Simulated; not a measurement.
Gas-phase electronic energies from the program, PBE0-D4/def2-TZVP geometries. CCSD(T)/CBS is the MP2 limit (def2-TZVPP, def2-QZVPP) plus CCSD(T) − MP2 in def2-TZVPP, frozen cores. Functionals use def2-TZVPP. B3LYP here is the variant with VWN-RPA as its local correlation; programs differ in this. One conformer a species, not always the lowest.

Reaction (cleavage of the Si–B bond): `C=C(O)B[SiH3]` + `CCB(O)O` → `CCB(O)O[SiH3]` + `BC(=C)O`

```tsv
level	ΔE (eV)
r2SCAN-D4	-0.98
B2PLYP	-1.10
B3LYP	-1.05
CCSD(T)/def2-TZVPP	-1.05
```

(1) What does CCSD(T)/CBS give? (Best estimate.)

Largest T1 diagnostic among the species: 0.014.

Results:

(1) The program gave: -1.06 eV. The listed levels differ from it by 0.08, -0.04, 0.01, 0.01 eV.

From PBE to PBE0 (25 % exact exchange), in def2-TZVPP and without D4, ΔE moves by −0.10 eV. In def2-TZVPP, CCSD(T) changes the Hartree–Fock value by +0.31 eV (the triples alone add +0.04 eV) and MP2 changes it by +0.23 eV.

CCSD(T)/CBS has its own doubt, a few kJ/mol and more with outer-core shells, so smaller differences from it don't rank the levels.

Wall times of runs on species here: PBE0-D4/def2-TZVP vibrational analysis (2 runs), 4.5 to 6.5 min each. They ran on 2 to 4 threads of Intel Xeon at 2.5 GHz. Shared hosts; development build.
